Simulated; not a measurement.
Molecular dynamics of CH₇B₂FOSi

input.yaml

```yaml
crystal:
  periodic: [false, false, false]
  atoms:
    - { symbol: B, position_ang: [-2.007197, -1.783919, 0.537607] }
    - { symbol: O, position_ang: [-1.093917, -0.800207, 0.134649] }
    - { symbol: C, position_ang: [-0.759609, 0.308809, 0.791624] }
    - { symbol: F, position_ang: [0.226112, -0.064998, 1.827376] }
    - { symbol: B, position_ang: [0.175993, 1.294099, 0.117027] }
    - { symbol: Si, position_ang: [1.606104, 0.667551, -1.14274] }
    - { symbol: H, position_ang: [-2.239396, -2.698406, -0.102227] }
    - { symbol: H, position_ang: [-2.547364, -1.634718, 1.590056] }
    - { symbol: H, position_ang: [-1.599425, 0.703447, 1.367375] }
    - { symbol: H, position_ang: [0.140793, 2.4453, 0.425688] }
    - { symbol: H, position_ang: [1.010393, -0.159029, -2.206792] }
    - { symbol: H, position_ang: [2.668836, -0.28054, -0.481213] }
    - { symbol: H, position_ang: [2.223988, 1.876389, -1.810344] }
basis:
  gaussian: { orbitals: "6-31G" }
hamiltonian:
  xc: r2scanh
  dispersion: d4
md:
  timestep: 0.25
  n_steps: 266
  ensemble: nvt_langevin
  temperature: 1000.0
  initial_velocities: maxwell_boltzmann
  seed: 567424
  friction: 0.02
scf:
  lower_state_search: "off"
```

Launched with:

```bash
$ dft run input.yaml --threads 2 --pin off --max-ram 3072MiB --backend cpu --events-out ev --progress --plain --runs-dir out
```

It goes on from the last frame of an earlier run, with new velocities.

Output, in part (one step line in 5, the closing report, with atoms numbered from 0):

```
md step     0: t =     0.00 fs  T =   923.1 K  F+E_penalty+E_count = -15135.89233769 eV  E_kin = 1.551120 eV  (14 SCF iters)
md step     5: t =     1.25 fs  T =   968.2 K  F+E_penalty+E_count = -15135.93088666 eV  E_kin = 1.626970 eV  (20 SCF iters)
md step    10: t =     2.50 fs  T =   874.7 K  F+E_penalty+E_count = -15135.72304415 eV  E_kin = 1.469870 eV  (20 SCF iters)
md step    15: t =     3.75 fs  T =   885.2 K  F+E_penalty+E_count = -15135.52819764 eV  E_kin = 1.487442 eV  (21 SCF iters)
md step    20: t =     5.00 fs  T =   900.8 K  F+E_penalty+E_count = -15135.43211678 eV  E_kin = 1.513703 eV  (22 SCF iters)
md step    25: t =     6.25 fs  T =   813.1 K  F+E_penalty+E_count = -15135.35244275 eV  E_kin = 1.366323 eV  (22 SCF iters)
md step    30: t =     7.50 fs  T =   750.5 K  F+E_penalty+E_count = -15135.22110142 eV  E_kin = 1.261172 eV  (22 SCF iters)
md step    35: t =     8.75 fs  T =   727.0 K  F+E_penalty+E_count = -15135.08440518 eV  E_kin = 1.221587 eV  (22 SCF iters)
md step    40: t =    10.00 fs  T =   732.4 K  F+E_penalty+E_count = -15134.94246652 eV  E_kin = 1.230737 eV  (22 SCF iters)
md step    45: t =    11.25 fs  T =   736.5 K  F+E_penalty+E_count = -15134.82792936 eV  E_kin = 1.237533 eV  (22 SCF iters)
md step    50: t =    12.50 fs  T =   701.5 K  F+E_penalty+E_count = -15134.92981585 eV  E_kin = 1.178867 eV  (22 SCF iters)
md step    55: t =    13.75 fs  T =   832.8 K  F+E_penalty+E_count = -15135.07894687 eV  E_kin = 1.399369 eV  (22 SCF iters)
md step    60: t =    15.00 fs  T =   649.9 K  F+E_penalty+E_count = -15135.09596792 eV  E_kin = 1.092095 eV  (15 SCF iters)
md step    65: t =    16.25 fs  T =   532.6 K  F+E_penalty+E_count = -15135.09078442 eV  E_kin = 0.894911 eV  (22 SCF iters)
md step    70: t =    17.50 fs  T =   565.1 K  F+E_penalty+E_count = -15135.06153918 eV  E_kin = 0.949527 eV  (22 SCF iters)
md step    75: t =    18.75 fs  T =   556.1 K  F+E_penalty+E_count = -15135.06266676 eV  E_kin = 0.934417 eV  (15 SCF iters)
md step    80: t =    20.00 fs  T =   586.3 K  F+E_penalty+E_count = -15135.16451137 eV  E_kin = 0.985203 eV  (22 SCF iters)
md step    85: t =    21.25 fs  T =   726.2 K  F+E_penalty+E_count = -15135.22921354 eV  E_kin = 1.220364 eV  (21 SCF iters)
md step    90: t =    22.50 fs  T =   663.5 K  F+E_penalty+E_count = -15135.07645996 eV  E_kin = 1.114944 eV  (22 SCF iters)
md step    95: t =    23.75 fs  T =   590.1 K  F+E_penalty+E_count = -15134.87460210 eV  E_kin = 0.991622 eV  (15 SCF iters)
md step   100: t =    25.00 fs  T =   651.2 K  F+E_penalty+E_count = -15134.90592923 eV  E_kin = 1.094272 eV  (22 SCF iters)
md step   105: t =    26.25 fs  T =   839.1 K  F+E_penalty+E_count = -15135.15736122 eV  E_kin = 1.410004 eV  (22 SCF iters)
md step   110: t =    27.50 fs  T =   824.3 K  F+E_penalty+E_count = -15135.17311980 eV  E_kin = 1.385210 eV  (21 SCF iters)
md step   115: t =    28.75 fs  T =   716.5 K  F+E_penalty+E_count = -15134.97312885 eV  E_kin = 1.204070 eV  (20 SCF iters)
md step   120: t =    30.00 fs  T =   575.5 K  F+E_penalty+E_count = -15134.84986689 eV  E_kin = 0.967131 eV  (21 SCF iters)
md step   125: t =    31.25 fs  T =   644.5 K  F+E_penalty+E_count = -15134.94645286 eV  E_kin = 1.082978 eV  (21 SCF iters)
md step   130: t =    32.50 fs  T =   732.3 K  F+E_penalty+E_count = -15135.11644777 eV  E_kin = 1.230575 eV  (20 SCF iters)
md step   135: t =    33.75 fs  T =   789.5 K  F+E_penalty+E_count = -15135.19619873 eV  E_kin = 1.326688 eV  (21 SCF iters)
md step   140: t =    35.00 fs  T =   890.0 K  F+E_penalty+E_count = -15135.18496713 eV  E_kin = 1.495466 eV  (21 SCF iters)
md step   145: t =    36.25 fs  T =   919.0 K  F+E_penalty+E_count = -15135.30235741 eV  E_kin = 1.544319 eV  (21 SCF iters)
md step   150: t =    37.50 fs  T =   933.4 K  F+E_penalty+E_count = -15135.30492883 eV  E_kin = 1.568468 eV  (21 SCF iters)
md step   155: t =    38.75 fs  T =   921.1 K  F+E_penalty+E_count = -15135.15499524 eV  E_kin = 1.547830 eV  (19 SCF iters)
md step   160: t =    40.00 fs  T =   835.6 K  F+E_penalty+E_count = -15135.08488894 eV  E_kin = 1.404102 eV  (21 SCF iters)
md step   165: t =    41.25 fs  T =   946.7 K  F+E_penalty+E_count = -15135.23393879 eV  E_kin = 1.590877 eV  (20 SCF iters)
md step   170: t =    42.50 fs  T =  1099.8 K  F+E_penalty+E_count = -15135.34808007 eV  E_kin = 1.848131 eV  (21 SCF iters)
md step   175: t =    43.75 fs  T =  1030.3 K  F+E_penalty+E_count = -15135.21248288 eV  E_kin = 1.731271 eV  (22 SCF iters)
md step   180: t =    45.00 fs  T =   878.8 K  F+E_penalty+E_count = -15135.05014934 eV  E_kin = 1.476741 eV  (22 SCF iters)
md step   185: t =    46.25 fs  T =   853.6 K  F+E_penalty+E_count = -15134.97632949 eV  E_kin = 1.434388 eV  (22 SCF iters)
md step   190: t =    47.50 fs  T =   953.3 K  F+E_penalty+E_count = -15135.07706645 eV  E_kin = 1.601870 eV  (22 SCF iters)
md step   195: t =    48.75 fs  T =  1000.3 K  F+E_penalty+E_count = -15135.21753647 eV  E_kin = 1.680844 eV  (22 SCF iters)
md step   200: t =    50.00 fs  T =   853.9 K  F+E_penalty+E_count = -15135.16686602 eV  E_kin = 1.434848 eV  (22 SCF iters)
md step   205: t =    51.25 fs  T =   794.3 K  F+E_penalty+E_count = -15135.04759227 eV  E_kin = 1.334725 eV  (22 SCF iters)
md step   210: t =    52.50 fs  T =   815.0 K  F+E_penalty+E_count = -15135.14200705 eV  E_kin = 1.369497 eV  (20 SCF iters)
md step   215: t =    53.75 fs  T =   806.4 K  F+E_penalty+E_count = -15135.07466055 eV  E_kin = 1.355009 eV  (20 SCF iters)
md step   220: t =    55.00 fs  T =   852.0 K  F+E_penalty+E_count = -15134.96113793 eV  E_kin = 1.431746 eV  (21 SCF iters)
md step   225: t =    56.25 fs  T =   843.8 K  F+E_penalty+E_count = -15134.94366562 eV  E_kin = 1.417899 eV  (21 SCF iters)
md step   230: t =    57.50 fs  T =   949.7 K  F+E_penalty+E_count = -15135.05504617 eV  E_kin = 1.595912 eV  (22 SCF iters)
md step   235: t =    58.75 fs  T =   967.4 K  F+E_penalty+E_count = -15135.19946135 eV  E_kin = 1.625661 eV  (22 SCF iters)
md step   240: t =    60.00 fs  T =   914.4 K  F+E_penalty+E_count = -15135.13869272 eV  E_kin = 1.536498 eV  (22 SCF iters)
md step   245: t =    61.25 fs  T =   882.0 K  F+E_penalty+E_count = -15135.01607928 eV  E_kin = 1.482036 eV  (22 SCF iters)
md step   250: t =    62.50 fs  T =   920.4 K  F+E_penalty+E_count = -15135.10963634 eV  E_kin = 1.546583 eV  (22 SCF iters)
md step   255: t =    63.75 fs  T =  1087.8 K  F+E_penalty+E_count = -15135.24460368 eV  E_kin = 1.827947 eV  (22 SCF iters)
md step   260: t =    65.00 fs  T =  1005.3 K  F+E_penalty+E_count = -15135.16782477 eV  E_kin = 1.689317 eV  (22 SCF iters)
md step   265: t =    66.25 fs  T =   853.4 K  F+E_penalty+E_count = -15134.96249513 eV  E_kin = 1.434119 eV  (22 SCF iters)
md step   266: t =    66.50 fs  T =   853.5 K  F+E_penalty+E_count = -15134.92394424 eV  E_kin = 1.434262 eV  (22 SCF iters)
Total energy: -15134.92395378 eV, -556.1981964813 hartree
Atom 0 at    -2.312135    -1.969720     0.226836 Å, force     0.500501    -2.201068     0.112712 eV/Å
Atom 1 at    -1.252547    -1.117394    -0.041534 Å, force     0.099108     0.374392    -0.591490 eV/Å
Atom 2 at    -1.001544     0.051401     0.688258 Å, force    -0.493905     1.267185     1.291061 eV/Å
Atom 3 at     0.184617    -0.409013     1.700909 Å, force    -1.434117     0.387395    -0.541119 eV/Å
Atom 4 at     0.250314     1.035504     0.302464 Å, force    -0.278694    -1.890925     1.568211 eV/Å
Atom 5 at     1.591603     0.423259    -1.076272 Å, force    -0.411156     1.160875    -1.876729 eV/Å
Atom 6 at    -2.451051    -3.192289    -0.219357 Å, force     0.460060     2.402471     0.185377 eV/Å
Atom 7 at    -2.937406    -1.599242     1.130754 Å, force    -1.128807     0.194538     0.548019 eV/Å
Atom 8 at    -1.993039     0.477599     1.310191 Å, force     2.768078    -1.485326    -1.296451 eV/Å
Atom 9 at     0.440956     1.860246     1.166237 Å, force    -0.213382     0.252343    -0.859263 eV/Å
Atom 10 at     1.086834    -0.547170    -2.165223 Å, force     0.019847     0.315022     0.635714 eV/Å
Atom 11 at     3.008019    -0.032909    -0.821528 Å, force    -0.216721     0.269879     0.391710 eV/Å
Atom 12 at     1.627382     1.820338    -1.876372 Å, force     0.329187    -1.046780     0.432248 eV/Å
Dipole moment:    -0.531594     0.132867     0.084858 e Å
```

The run went to its last step. A run of 0.067 ps of so small a system gives no equilibrium averages. Limits of this set-up: no polarisation functions.

The same pairs are bonded in the first frame and the last. Pairs count as bonded within 1.25 times the sum of covalent radii (0.12 Å more for H–H).

Last frame:

```xyz
13
Properties=species:S:1:pos:R:3
B -2.312 -1.970 0.227
O -1.252 -1.117 -0.042
C -1.002 0.051 0.688
F 0.185 -0.409 1.701
B 0.250 1.036 0.302
Si 1.592 0.423 -1.076
H -2.451 -3.192 -0.219
H -2.937 -1.599 1.131
H -1.993 0.478 1.310
H 0.441 1.860 1.166
H 1.087 -0.547 -2.165
H 3.008 -0.033 -0.822
H 1.627 1.820 -1.876
```

The run took 20 min on 2 threads of Arm Neoverse N1 (shared host), peak memory 0.16 GiB.
